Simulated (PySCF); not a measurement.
Job file and geometry (Å, from GFN2-xTB) of an NMR shielding run on `InChI=1S/C4H14N2Si3/c1-8-6(7)9-4-2-3-5/h2,4,8-9H2,1,7H3`, GIAO PBE0/pcSseg-1 NMR shielding, non-relativistic, gas phase (PySCF); density fitting, a coarse starting grid and PySCF grid level 2 are the driver's defaults:

```
$ OMP_NUM_THREADS=1 python probes_run.py task.json out

{"job": {"kind": "nmr", "xc": "PBE0", "basis": "pcSseg-1"}, "charge": 0, "multiplicity": 1}
C     -3.231988     1.175369     0.629657
Si    -2.170385    -0.343733     1.001571
N     -0.738467    -0.382372    -0.008938
Si    -0.718429     0.518282    -1.509934
Si     0.467552    -1.573209     0.389347
C      2.203960    -0.986651    -0.118144
C      2.509851     0.424163     0.390615
C      3.813374     0.847780    -0.046957
N      4.853856     1.152755    -0.411644
H     -3.589639     1.177664    -0.394837
H     -4.100104     1.188774     1.281105
H     -2.685102     2.098957     0.790924
H     -1.711749    -0.301547     2.393865
H     -2.935460    -1.575486     0.764230
H     -0.679809     1.945925    -1.173801
H      0.475646     0.144620    -2.263527
H     -1.910209     0.205003    -2.300242
H      0.185550    -2.850904    -0.274894
H      0.448471    -1.729088     1.847048
H      2.318654    -1.007359    -1.201677
H      2.944116    -1.680552     0.281814
H      1.765735     1.128114     0.006858
H      2.479825     0.450477     1.483512
```

**Question.** Write the output of this run.

**Answer.** 
```
coarse grid: 20024 points
cycle   1  E = -1137.9777717271  dE =  7.044e-01  |g| = 6.721e-01  |ddm| = 4.344e+00
cycle   2  E = -1137.8017202984  dE =  1.761e-01  |g| = 1.120e+00  |ddm| = 1.507e+00
cycle   3  E = -1138.0714086251  dE = -2.697e-01  |g| = 2.183e-01  |ddm| = 1.026e+00
cycle   4  E = -1138.0810179861  dE = -9.609e-03  |g| = 6.732e-02  |ddm| = 1.794e-01
cycle   5  E = -1138.0818782050  dE = -8.602e-04  |g| = 2.622e-02  |ddm| = 7.843e-02
cycle   6  E = -1138.0820342546  dE = -1.560e-04  |g| = 4.933e-03  |ddm| = 2.714e-02
cycle   7  E = -1138.0820398884  dE = -5.634e-06  |g| = 8.852e-04  |ddm| = 4.937e-03
final grid: 177808 points
cycle   8  E = -1138.1303306304  dE = -3.640e-05  |g| = 8.303e-03  |ddm| = 3.037e-02
cycle   9  E = -1138.1303218862  dE =  8.744e-06  |g| = 1.034e-02  |ddm| = 1.576e-02
cycle  10  E = -1138.1303471603  dE = -2.527e-05  |g| = 1.181e-03  |ddm| = 9.004e-03
cycle  11  E = -1138.1303474404  dE = -2.800e-07  |g| = 3.578e-04  |ddm| = 1.265e-03
cycle  12  E = -1138.1303474656  dE = -2.525e-08  |g| = 1.305e-04  |ddm| = 3.655e-04
cycle  13  E = -1138.1303474683  dE = -2.707e-09  |g| = 6.994e-05  |ddm| = 1.400e-04
cycle  14  E = -1138.1303474693  dE = -1.021e-09  |g| = 1.259e-05  |ddm| = 5.415e-05
cycle  15  E = -1138.1303474694  dE = -3.502e-11  |g| = 2.174e-06  |ddm| = 1.136e-05
converged SCF energy = -1138.1303474694

GIAO shielding tensors (ppm)
atom      isotropic    diamagn.    paramagn.     s11        s22        s33       span
  0 C      191.674     254.818     -63.145    185.682    190.606    198.732     13.050
  1 Si     373.298     881.524    -508.226    325.277    367.210    427.407    102.131
  2 N      275.193     335.672     -60.479    265.898    271.859    287.821     21.923
  3 Si     409.914     882.554    -472.640    373.930    391.490    464.322     90.392
  4 Si     374.848     882.026    -507.178    328.286    369.469    426.788     98.502
  5 C      172.874     256.244     -83.370    159.057    172.118    187.446     28.389
  6 C      174.422     247.663     -73.241    164.011    173.572    185.683     21.672
  7 C       61.437     257.597    -196.159    -60.627    -50.476    295.415    356.042
  8 N      -30.290     338.993    -369.283   -198.729   -187.197    295.055    493.784
  9 H       31.022      30.686       0.336     26.225     29.785     37.055     10.830
 10 H       31.542      27.041       4.500     27.062     27.605     39.958     12.896
 11 H       31.062      32.496      -1.434     26.501     29.447     37.239     10.739
 12 H       26.792      30.824      -4.032     22.719     26.246     31.410      8.691
 13 H       26.764      29.517      -2.753     22.490     25.372     32.429      9.940
 14 H       27.035      32.422      -5.387     23.923     25.132     32.049      8.126
 15 H       27.089      32.482      -5.393     22.807     27.668     30.791      7.984
 16 H       27.010      31.044      -4.033     23.339     25.001     32.691      9.353
 17 H       26.823      30.151      -3.328     22.552     25.194     32.724     10.172
 18 H       26.935      31.163      -4.228     22.832     26.480     31.492      8.660
 19 H       30.106      33.654      -3.547     26.807     28.705     34.807      8.000
 20 H       30.782      30.526       0.257     26.174     28.885     37.288     11.114
 21 H       29.504      33.123      -3.619     23.254     30.291     34.967     11.713
 22 H       29.591      29.105       0.486     24.008     29.611     35.153     11.145
```

**Question.** Turn these shieldings into chemical shifts. δ = σ(ref) − σ, references computed at the same level: TMS for ¹³C (σref 186.93), ²⁹Si (σref 349.16), ¹H (σref 31.72); ¹⁵N (σref 267.73) vs NH3.

**Answer.** Averaging equivalent atoms: C 7: 125.5; C 5: 14.1; C 6: 12.5; C 0: -4.7; Si 1: -24.1; Si 4: -25.7; Si 3: -60.8; N 8: 298.0; N 2: -7.5; H 12/13: 4.94; H 17/18: 4.84; H 14/15/16: 4.67; H 21/22: 2.17; H 19/20: 1.27; H 9/10/11: 0.51 ppm. Experimental scales use liquid or dissolved standards, which lie at an offset from isolated NH3 (liquid NH3: subtract about 20 ppm). Unscaled 15N shifts of sp2 nitrogen come out 20 to 40 ppm too high even then.

Size and cost of the density-fitted run: 244 basis functions, 120 s wall time on 1 thread of an Intel Xeon, shared host; peak memory 1.1 GiB.
